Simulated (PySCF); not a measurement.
## cis-Hf(NCMe)2Cl4: computed shieldings and shifts

cis-Hf(NCMe)2Cl4, C4H6Cl4HfN2.

Bonds: Hf1-N2, Hf1-Cl8, Hf1-N9, Hf1-Cl15, Hf1-Cl16, Hf1-Cl17, N2-C3, C3-C4, N9-C10, C10-C11. C4 carries H5, H6, H7; C11 carries H12, H13, H14.

GIAO calculations in PySCF on the PBE0-D3(BJ)/def2-SVP structure: isolated species, scalar relativity only through the core potential, equivalent atoms averaged; basis pcSseg-1 (def2-TZVP on Hf).

**Question.** Give the isotropic shieldings (ppm) with B3LYP, PBE0.

**Answer.** 
| atoms | environment | B3LYP | PBE0 |
| --- | --- | --- | --- |
| Cl8/Cl15 | chlorine bonded to Hf | 451 | 477 |
| Cl16/Cl17 | chlorine bonded to Hf | 568 | 591 |
| N2/N9 | nitrogen bonded to C, Hf | 3.0 | 7.9 |
| C3/C10 | carbon bonded to C, N | 52.7 | 56.6 |
| C4/C11 | carbon bonded to C, 3 H | 178.2 | 182.8 |
| H5/H6/H7/H12/H13/H14 | hydrogen on a carbon bonded to C | 29.22 | 29.10 |
| HOMO–LUMO gap (eV) | – | 5.64 | 6.13 |

**Question.** And the chemical shifts, against references computed in the same way?

**Answer.** 
| atoms | nucleus, reference | B3LYP | PBE0 |
| --- | --- | --- | --- |
| Cl8/Cl15 | 35Cl, HCl | 479 | 467 |
| Cl16/Cl17 | 35Cl, HCl | 362 | 352 |
| N2/N9 | 15N, NH3 | 260.5 | 257.8 |
| C3/C10 | 13C, TMS | 126.5 | 127.8 |
| C4/C11 | 13C, TMS | 1.0 | 1.6 |
| H5/H6/H7/H12/H13/H14 | 1H, TMS | 2.16 | 2.17 |

**Question.** Which part of the shielding of Cl8/Cl15 depends on the functional?

**Answer.** Diamagnetic: B3LYP 1149, PBE0 1148 ppm; paramagnetic: B3LYP -698, PBE0 -672 ppm. The diamagnetic part, set mainly by inner electrons, hardly moves; the paramagnetic part goes with low-lying magnetically allowed excitations and carries the spread.

Hf is described by an effective core potential, so it has no shielding of its own here; spin–orbit effects on the atoms bonded to it, which can be large, are absent, and the values of these neighbours are rough. Experimental scales use liquid or dissolved standards, which lie at an offset from isolated NH3 (liquid NH3: subtract about 20 ppm). Unscaled 15N shifts of sp2 nitrogen come out 20 to 40 ppm too high even then.

Wall times with 17 atoms in the input: B3LYP/pcSseg-1 Hf:def2-TZVP NMR shielding, 83 s; PBE0/pcSseg-1 Hf:def2-TZVP NMR shielding, 2 min. They ran on one thread of Arm Neoverse V1. This isn't a like-for-like benchmark. The hosts were shared with other jobs.
